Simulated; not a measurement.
Harmonic frequencies (cm⁻¹) at PBE0-D4/def2-TZVP from the program: 56, 215, 235, 326, 379, 422, 597, 627, 828, 1009, 1058, 1141, 1263, 1356, 1430, 2552, 2664, 2718.

Each molecule was computed in one conformer, which needn't be the lowest.

(1) Which molecule is it?
A. `CC(F)(F)Cl`
B. `C=C=C=S`
C. `BOB(F)S`
D. `[CH2]1[NH][SnH2]1`

Answers

(1) C.

Wall-clock times of runs on species here: PBE0-D4/def2-TZVP vibrational analysis (4 runs), 55 to 99 s each. They ran on 2 to 4 threads of various AMD EPYC, Arm Neoverse and Intel Xeon processors. Shared hosts; development build.
